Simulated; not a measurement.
Values are calculated unless marked as measured or tabulated.
Pa2+, 89 electrons, occupied as [Rn] 5f2 6d1.

Code: a radial shooting solver on a logarithmic mesh with Libxc functionals. Model: scalar-relativistic Kohn-Sham, SCAN, spin-polarised, spherical densities, finite nucleus; open shells are filled with parallel spins first (spin-orbit coupling, left out, can overturn this in heavy ions); meta-GGA in the generalised Kohn-Sham scheme; Fermi nuclear charge, rms radius 5.6995 fm.

Energy parts (hartree):
| part | energy |
|---|---|
| total | -27194.0725 |
| kinetic | 31802.3190 |
| electron-nucleus | -68635.9379 |
| Hartree | 10103.3982 |
| exchange-correlation | -463.8519 |

Orbitals (lengths in bohr, moments of r in powers of bohr; <r^-3> diverges for s and p1/2; r(max) is where P^2 peaks):
orbital  occ.  eigenvalue (hartree)      <r^2>    r(max)  <r^-3>   <1/r>
1s up       1             -4153.597  0.0002701  0.008288       -   120.2
1s down     1             -4153.598  0.0002701  0.008288       -   120.2
2s up       1             -775.1022   0.004038   0.04909       -   28.36
2s down     1             -775.1016   0.004038   0.04909       -   28.36
2p up       3             -646.6264   0.003591   0.04184   45370   23.82
2p down     3             -646.6258   0.003591   0.04184   45370   23.82
3s up       1             -195.8812    0.02584    0.1388       -   10.47
3s down     1             -195.8758    0.02584    0.1388       -   10.47
3p up       3             -159.9547    0.02761    0.1413   10970   9.187
3p down     3             -159.9485    0.02761    0.1413   10970   9.187
3d up       5             -128.0853    0.02302    0.1157    1228   8.526
3d down     5             -128.0798    0.02302    0.1157    1228   8.526
4s up       1             -50.18915     0.1197    0.3096       -   4.558
4s down     1             -50.18401     0.1197    0.3096       -   4.557
4p up       3             -38.40076     0.1392    0.3301    2864   4.027
4p down     3             -38.39592     0.1392    0.3301    2864   4.027
4d up       5             -26.27498     0.1526    0.3335   292.2   3.635
4d down     5             -26.26910     0.1525    0.3335   292.2   3.635
4f up       7             -13.40437     0.1540    0.2912   64.68   3.286
4f down     7             -13.39552     0.1539    0.2912   64.69   3.286
5s up       1             -11.43936     0.5218    0.6469       -   2.035
5s down     1             -11.42348     0.5212    0.6469       -   2.036
5p up       3              -7.83693     0.6624    0.7185   658.3   1.762
5p down     3              -7.81314     0.6610    0.7177   660.4   1.764
5d up       5              -3.95992     0.9353    0.8137   54.41   1.455
5d down     5              -3.91941     0.9332    0.8121   54.82   1.459
5f up       2              -0.57164      2.919     1.115   4.782  0.8701
6s up       1              -2.18133      2.538     1.379       -  0.8723
6s down     1              -2.15769      2.586     1.387       -  0.8628
6p up       3              -1.31635      3.866     1.656   106.1  0.6946
6p down     3              -1.29001      3.810     1.645   106.8  0.6978
6d up       1              -0.53074      8.664     2.351   4.817  0.4555

The highest occupied level is 6d up at -14.442 eV. Summed over all electrons, <r^2> = 62.24 bohr^2, which gives a Langevin (diamagnetic) susceptibility term of -49.3 x 10^-6 cm^3/mol. The density falls to 0.001 e/bohr^3 at r = 4.07 bohr. The electron density at the nucleus is 6.295e+06 e/bohr^3 (large components only).

Empty levels of this run are not shown, since the potential may be unsettled where no density lies.

Time and hardware: the run behind this took 0.32 s on one thread (processor not recorded).
